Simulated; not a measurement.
Reactions of ClH$_{2}$InO$_{2}$, SMILES `[OH][In]([OH])[Cl]`.

Isolated molecules relaxed with PBE0-D4/def2-TZVP; ΔE leaves out vibrations. CCSD(T)/CBS is the MP2 limit (def2-TZVPP, def2-QZVPP) plus CCSD(T) − MP2 in def2-TZVPP, frozen cores. This one scheme is used for every species, atoms too. No spin–orbit coupling; open shells (•) take unrestricted orbitals. Spin–orbit coupling would lower the free atoms: a little for Cl, O; strongly for In. def2 core potentials past Kr. For Br, In, Mg outer-core shells are correlated without core-valence functions, so the limit isn't a true one: a few kJ/mol of doubt a bond, and 10 to 20 or more in all where bonds break to atoms. Scalar relativity is left out up to krypton. One conformer a species, not always the lowest.

Q: Order these by ΔE at CCSD(T)/CBS, lowest first. (An estimate is asked.)
A. `[OH][In]([OH])[Cl]` + `CNC` → `C[N](C)[In]([OH])[Cl]` + H₂O
B. `[OH][In]([OH])[Cl]` + `O[SiH3]` → `[OH][In]([OH])[O][SiH3]` + HCl
C. `[OH][In]([OH])[Cl]` + HBr → `[OH][In]([Cl])[Br]` + H₂O
D. `[OH][In]([OH])[Cl]` + `[OH][Mg][Br]` → `[OH][In]([Cl])[Br]` + `[OH][Mg][OH]`
E. `[OH][In]([OH])[Cl]` → Cl• + 2 H• + In• + 2 O•
F. `[OH][In]([OH])[Cl]` + H₂S → `[OH][In]([SH])[Cl]` + H₂O
G. `[OH][In]([OH])[Cl]` + H₂ → `[OH][InH][OH]` + HCl

A: C (-107.7 kJ/mol), F (-70.0 kJ/mol), D (-14.2 kJ/mol), A (+7.5 kJ/mol), B (+69.0 kJ/mol), G (+85.5 kJ/mol), E (+1893.8 kJ/mol).

Largest T1 diagnostic: 0.017, for `[OH][InH][OH]`.

Wall-clock times of runs on species here (2 to 13 atoms): PBE0-D4/def2-TZVPP single point (15 runs), 0.05 to 4 s each on 2 to 4 threads, plus one NVIDIA H100 GPU for one of the runs; PBE0-D4/def2-TZVP vibrational analysis (12 runs), 0.15 s to 2.9 min each on 2 to 4 threads. They ran on AMD EPYC 7R13 or Arm Neoverse V1 (where recorded). Some hosts and some GPUs were shared, so the times are rough. The program was a development build.
